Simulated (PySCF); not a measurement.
## Computed structure and properties of [Eu(NCS)2]+

System: [Eu(NCS)2]+ (singlet in the valence; each metal's 4f electrons, 6 of them, lie in its core potential, out of spins and levels); start: template (C2v). Method: PySCF 2.14.0, RKS PBE0, Eu lcecp-1-SVP with ECP52, N def2-SVP, C def2-SVP, S def2-SVP; non-relativistic Hamiltonian with scalar-relativistic core potentials where named; density fitting; no spin-orbit coupling.

Input of the relaxation:

```python
mol = gto.M(atom='''
Eu     0.00000     0.00000    -0.73234
N      2.16040    -0.00000     0.23446
C      3.24660    -0.00000     0.72056
S      4.71610    -0.00000     1.37826
N     -2.16040     0.00000     0.23446
C     -3.24660     0.00000     0.72056
S     -4.71610     0.00000     1.37826''',
    basis={'Eu': 'lcecp-1-SVP', 'N': 'def2-SVP', 'C': 'def2-SVP', 'S': 'def2-SVP'},
    ecp={'Eu': 'lcecp-1-SVP'},
    charge=1, spin=0)
mf = dft.RKS(mol, xc='PBE0')
mf.grids.atom_grid = (50, 194)  # f atoms: unpruned, at least (60, 302)
mf = mf.density_fit()  # fitting sets: Eu AutoAux, N def2-universal-JKFIT, C def2-universal-JKFIT, S def2-universal-JKFIT
mf.conv_tol = 1e-08; mf.max_cycle = 55
mf.kernel(dm0)  # dm0: converged density of the start geometry
# quasi-Newton relaxation in Cartesian coordinates to a largest gradient under 0.00045 Eh/bohr, steps kept in the point group
```

Run from Python with OMP_NUM_THREADS=2; the lines above give its settings. Where DIIS fails, smearing, a level shift and second-order steps follow.
It took 110 s on 2 threads of Arm Neoverse V1, with other jobs on the host, from the converged density of the start.

Course of the relaxation:

```
step  energy above end (eV)  largest force component within the symmetry (eV/Å)
   0                 1.1399                                               4.453
   1                 0.5283                                               1.917
   2                 0.2060                                               1.352
   3                 0.1568                                               0.468
   4                 0.1161                                               0.519
   5                 0.0530                                               0.587
   6                 0.0306                                               0.252
   7                 0.0249                                               0.205
  11                 0.0046                                               0.344
  12                 0.0027                                               0.256
  13                 0.0010                                               0.056
  14                 0.0003                                               0.045
  15                 0.0000                                               0.017
  16                 0.0000                                               0.009
```
(The steps between are left out.)

Relaxed geometry (C2v):

```xyz
7

Eu    0.0000    0.0000   -1.2389
N     1.7244    0.0000   -0.0251
C     2.6321    0.0000    0.7913
S     3.7977    0.0000    1.8203
N    -1.7244    0.0000   -0.0251
C    -2.6321    0.0000    0.7913
S    -3.7977    0.0000    1.8203
```

```csv
contact,Å
Eu1–N2 (NCS),2.109
Eu1–N5 (NCS),2.109
```

On the finer grid (75, 302):

```yaml
HOMO: -10.97 eV
LUMO: -7.05 eV
Dipole_about_the_centre_of_mass: 7.06 D
Set_of_Mulliken_populations_of_Eu1_outside_the_core_potential: s 2.15, p 6.13, d 1.22, f 0.06
D3_BJ_dispersion_energy_not_in_the_energies: -0.199 eV
```

```csv
atom,Mulliken (e),Löwdin (e),spin (e)
Eu1,1.44,1.18,0.00
N2,-0.33,-0.26,0.00
C3,0.08,-0.07,0.00
S4,0.04,0.24,0.00
N5,-0.33,-0.26,0.00
C6,0.08,-0.07,0.00
S7,0.04,0.24,0.00
```

The 4f levels lie in the core potential and are missing. Their spin isn't counted.

On the grid (50, 194), as all that follows. Harmonic modes: a minimum within the noise of the softest modes; lowest 26 cm⁻¹ (negative: unstable), highest 2052 cm⁻¹, zero-point energy 0.584 eV.

Taking off one NCS (charge -1, singlet; the rest: singlet) in vacuum, both parts rigid, costs 12.84 eV; the small basis without counterpoise inflates it. Most of it is the attraction of opposite charges; other ways to part are cheaper, and one spin state was tried for the rest.

Rigid scan of NCS along the line from its metal:

distance to N2 (Å), energy (eV) and a bar:
```
     1.81      1.326 #########
     1.91      0.511 ####
     2.01      0.111 #
     2.11      0.000 
     2.21      0.085 #
     2.31      0.299 ##
     2.51      0.938 ######
     2.81      2.043 ##############
     3.21      3.336 #######################
     3.71      4.379 ##############################
```

One start shape was tried, so this needn't be the lowest isomer.

An lcecp potential fixes the number of 4f electrons, so in runs with it no electron can move into or out of that shell.
